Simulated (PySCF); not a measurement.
Compound: C2H7AlN2Sn.
Numbering: `[CH2:1]=[N:2][AlH2-:3][N+:4]#[C:5][SnH3:6]` (hydrogens: H7, H8 on C1; H9, H10 on Al3; H11, H12, H13 on Sn6)

Cartesian coordinates in Å at the PBE0-D3(BJ)/def2-SVP level; atoms count from 1:
```xyz
13
C2H7AlN2Sn angstrom
C     -1.4450    0.7375    1.2507
N     -1.7789   -0.3862    0.8317
Al    -0.9957   -1.8437    0.0178
N      0.8465   -0.9795    0.0063
C      1.5722   -0.1038    0.2347
Sn     2.8200    1.5826    0.7040
H     -0.3885    1.1469    1.2016
H     -2.1583    1.4503    1.7183
H     -1.3563   -1.9993   -1.5263
H     -0.8182   -3.1093    0.9682
H      4.3692    1.1336    0.1636
H      2.6994    1.7310    2.3908
H      2.1341    2.8641   -0.1737
```

Level of theory: PySCF, PBE0-D3(BJ)/def2-SVP geometry optimisation, gas phase, def2 core potentials past Kr.

Masses are those of the commonest isotopes; rigid-rotor values at the optimised geometry. The values belong to one conformer with, in the numbering `[CH2:1]=[N:2][AlH2-:3][N+:4]#[C:5][SnH3:6]`, C1–N2–Al3–N4 0°, N2–Al3–N4–C5 0°.

What are A, B and C (GHz)?

Ia = 125.83, Ib = 953.42, Ic = 1063.19 u·Å²; 505379 MHz·u·Å²/I gives 4016, 530.1 and 475.3 MHz, that is A = 4.0165, B = 0.5301, C = 0.4753 GHz.

What kind of rotor is it?

A near-prolate asymmetric top. Ray's parameter κ = (2B − A − C)/(A − C) = -0.969; −1 is the prolate and +1 the oblate limit.

What does the inertial defect say?

Not planar: Δ = Ic − Ia − Ib = -16.05 u·Å². For a rigid frame Δ = −2 Σ m c², so Σ m c² = 8.02 u·Å² lies off the ab plane, practically all of it from hydrogen. The atom farthest from that plane is 1.43 Å away.

Give the other two planar moments, Paa and Pbb, and the rms extents of the mass along the axes.

Paa = Σ m a² = (Ib + Ic − Ia)/2 = 945.39 and Pbb = Σ m b² = (Ia + Ic − Ib)/2 = 117.80 u·Å². With the mass M = 205.94 u, the rms extents √(P/M) along a, b and c are 2.14, 0.76, 0.20 Å.

List the rotational levels J(Ka,Kc) to J = 3 (MHz).

Above 0(0,0):
J = 1: 1(0,1) 1005, 1(1,1) 4492, 1(1,0) 4547
J = 2: 2(0,2) 3016, 2(1,2) 6448, 2(1,1) 6612, 2(2,1) 17071, 2(2,0) 17072
J = 3: 3(0,3) 6029, 3(1,3) 9382, 3(1,2) 9710, 3(2,2) 20088, 3(2,1) 20091, 3(3,1) 37657, 3(3,0) 37657
The levels of one J sum to (2J + 1)J(J + 1)(A + B + C)/3.

Which lines would a microwave search look for?

The dipole components are |μa| = 8.60 D, |μb| = 1.07 D, |μc| = 0.00 D; the mirror of this Cs structure is the ab plane, so μc vanishes by symmetry and there are no c-type lines. Intensities carry the squares of the components, which stand as 1.00 : 0.02 (a : b). Some lines, for components of 0.1 D or more:

| type | branch | J(Ka,Kc) | MHz | lower level (cm⁻¹) |
| --- | --- | --- | --- | --- |
| a | Q | 4(1,3) ← 4(1,4) | 547 | 0.443 |
| a | R | 3(0,3) ← 2(0,2) | 3014 | 0.101 |
| a | R | 3(1,2) ← 2(1,1) | 3098 | 0.221 |
| b | Q | 1(1,0) ← 1(0,1) | 3541 | 0.034 |
| b | Q | 4(1,3) ← 4(0,4) | 3795 | 0.335 |
| b | Q | 5(1,4) ← 5(0,5) | 3942 | 0.502 |
| a | R | 5(1,5) ← 4(1,4) | 4887 | 0.443 |
| a | R | 5(2,3) ← 4(2,2) | 5038 | 0.804 |
| b | R | 3(1,3) ← 2(0,2) | 6366 | 0.101 |
| b | R | 5(1,5) ← 4(0,4) | 8136 | 0.335 |
| b | Q | 2(2,1) ← 2(1,2) | 10623 | 0.215 |
| b | R | 5(2,3) ← 4(1,4) | 15864 | 0.443 |
| b | R | 4(3,1) ← 3(2,2) | 21592 | 0.670 |
| b | Q | 4(4,0) ← 4(3,1) | 24595 | 1.390 |

Estimate the classical rotational partition function at 10 K, 50 K and 100 K.

Point group Cs, symmetry number σ = 1; q = (√π/σ)·√((kT/h)³/(ABC)), k/h = 20836.6 MHz/K: 5300 at 10 K, 59200 at 50 K, 168000 at 100 K.

No PBE0-D3(BJ)/def2-SVP frequencies stand behind this structure, so it isn't proved a minimum. No vibrational averaging or centrifugal distortion is included, and the geometry carries the error of its method. A rigid rotor knows nothing of internal rotation, which can split or shift real lines. Quadrupole hyperfine structure (14N, 27Al) is left out.

The PBE0-D3(BJ)/def2-SVP geometry optimisation behind this (13 atoms in its input) took 58 s on one thread of Arm Neoverse V2, with a peak memory of 0.54 GiB. The host was shared, so the time is rough.
